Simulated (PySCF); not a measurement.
Geometry:
| atom | x (Å) | y (Å) | z (Å) |
| --- | --- | --- | --- |
| Rh1 | 0.019 | -0.001 | -0.625 |
| Si2 | -0.016 | -0.018 | 1.751 |
| Cl3 | 0.917 | -1.675 | 2.555 |
| Cl4 | 0.920 | 1.627 | 2.577 |
| Cl5 | -1.944 | -0.020 | 2.495 |
| C6 | 0.035 | 0.012 | -2.588 |
| O7 | 0.041 | 0.019 | -3.723 |
| C8 | 1.957 | 0.002 | -0.439 |
| O9 | 3.091 | 0.008 | -0.355 |
| C10 | -0.957 | 1.673 | -0.440 |
| O11 | -1.531 | 2.649 | -0.341 |
| C12 | -0.962 | -1.676 | -0.464 |
| O13 | -1.539 | -2.652 | -0.380 |

[PySCF 2.14.0 with density-fitted response routines: shielding tensors at B3LYP/pcSseg-1 (def2-TZVP on Rh) (GIAO); PBE0-D3(BJ)/def2-SVP structure; a single conformation; rapidly exchanging positions averaged; isolated molecule; scalar relativity only through the core potential]

Chemical shifts δ = σref − σ; ¹³C (179.24 ppm) and ²⁹Si (337.86 ppm) vs TMS; HCl for ³⁵Cl (930.46 ppm); H2O for ¹⁷O (334.04 ppm), all at this level.

```json
{"atoms": "Si2", "nucleus": "²⁹Si", "count": "1", "δ (ppm)": "?"}
{"atoms": "O7/O9/O11/O13", "nucleus": "¹⁷O", "count": "4", "δ (ppm)": "431.2"}
{"atoms": "Cl3/Cl4/Cl5", "nucleus": "³⁵Cl", "count": "3", "δ (ppm)": "273"}
{"atoms": "C6/C8/C10/C12", "nucleus": "¹³C", "count": "4", "δ (ppm)": "?"}
```

Fill in the missing shifts.

## Answers


- C6/C8/C10/C12: 208.6 ppm, carbon bonded to O, Rh
- Si2: 97.7 ppm, silicon bonded to 3 Cl, Rh

Rh is described by an effective core potential, so it has no shielding of its own here; spin–orbit effects on the atoms bonded to it, which can be large, are absent, and the values of these neighbours are rough. Shifts are as computed, not scaled to solution data. Of 1211 compounds with measured shifts, 218 miss one by over three times the rms of a fit or turn the order of signals round; such compounds aren't used in these exercises. The averaged O atoms aren't alike in the static structure (σ from -115 to -91 ppm); the average presumes fast exchange among these sites. Unscaled 17O shifts of doubly bonded oxygen tend to come out too high, by tens of ppm or more. Experimental scales use liquid or dissolved standards, which lie at an offset from isolated H2O (liquid H2O: subtract about 36 ppm).

Run time: the B3LYP/pcSseg-1 Rh:def2-TZVP NMR shielding run behind this (13 atoms in its input) needed 79 s (wall time) on one thread of Arm Neoverse V2, with a peak memory of 1.7 GiB. The host was shared, so the time is rough.
